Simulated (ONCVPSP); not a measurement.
Plane-wave convergence, ONCV potential for francium (Fr)

francium, optimised norm-conserving Vanderbilt (ONCV), made with ONCVPSP 4.0.1 (PBE, fully relativistic). Core [Xe] 4f14 5d10, reference 6s2 6p6 (charge +1). Waves: 6s: rc 2.70 bohr, ncon 4, nbas 7, qcut 4.5 1/bohr, 3 projectors, debl 2.6 Ha; 6p: rc 2.50 bohr, ncon 4, nbas 8, qcut 3 1/bohr, 2 projectors, debl 3 Ha; d scattering state at 0.44 Ha: rc 2.25 bohr, ncon 4, nbas 7, qcut 4.6 1/bohr, 2 projectors, debl 0.8 Ha. Local part: polynomial inside 1.75 bohr (lpopt 5, dvloc0 -1 Ha). Core correction: Teter function fitted to the true core (icmod 2), fcfact 0.55.

Open shells are filled in proportion to 2j + 1.

In the d channel the program set the typed energies aside and used 0.050, 0.850 Ha (j = l + 1/2; the other j can differ).

For each optimised wave give the share of its norm inside rc, the residual kinetic energy above qcut (Ha) and the cutoffs (Ha) for errors of 10, 1, 0.1 and 0.01 mHa per electron.

| wave | norm inside rc | residual KE | 10 mHa | 1 mHa | 0.1 mHa | 0.01 mHa |
| --- | --- | --- | --- | --- | --- | --- |
| 6s | 0.935 | 2.8e-06 | 5.0 | 6.8 | 8.3 | 9.4 |
| s projector 2 | 0.140 | 6.1e-05 | 6.1 | 8.2 | 9.7 | 20.2 |
| s projector 3 | 0.112 | 4.0e-04 | 8.5 | 9.6 | 16.9 | 26.6 |
| 6p j=3/2 | 0.641 | 2.4e-03 | 2.2 | 9.8 | 30.3 | 35.6 |
| p projector 2 j=3/2 | 0.120 | 3.2e-02 | 6.9 | 29.1 | 41.5 | 47.4 |
| 6p j=1/2 | 0.774 | 7.0e-04 | 2.7 | 4.2 | 28.4 | 34.4 |
| p projector 2 j=1/2 | 0.142 | 1.8e-02 | 6.3 | 23.2 | 41.3 | 47.4 |
| d projector 1 j=5/2 | 0.056 | 1.7e-04 | 1.7 | 2.9 | 16.7 | 33.5 |
| d projector 2 j=5/2 | 0.108 | 5.4e-03 | 8.4 | 22.8 | 44.3 | 53.5 |
| d projector 1 j=3/2 | 0.112 | 2.4e-04 | 2.0 | 3.7 | 20.8 | 34.4 |
| d projector 2 j=3/2 | 0.111 | 9.0e-03 | 10.2 | 26.3 | 45.2 | 56.0 |

The occupied waves need 9.8 Ha and 30 Ha for 1 and 0.1 mHa. The cutoffs count occupied waves only; projector 2 of the p channel, the hardest unoccupied one, needs 29 Ha at the loose tolerance. Note: ghosts flagged at negative energy: d5/2 at -39.8 eV, d3/2 at -40.2 eV (a further GHOST(-) flag falls on a real empty level of the atom); GHOST(+) flagged for s at 67.7 eV, p3/2 at 84.9 eV, p1/2 at 103.9 eV. A true bound ghost makes a file unfit for plane-wave use.

Cost: the ONCVPSP run behind this took 7.6 s of wall time on one thread (processor not recorded).
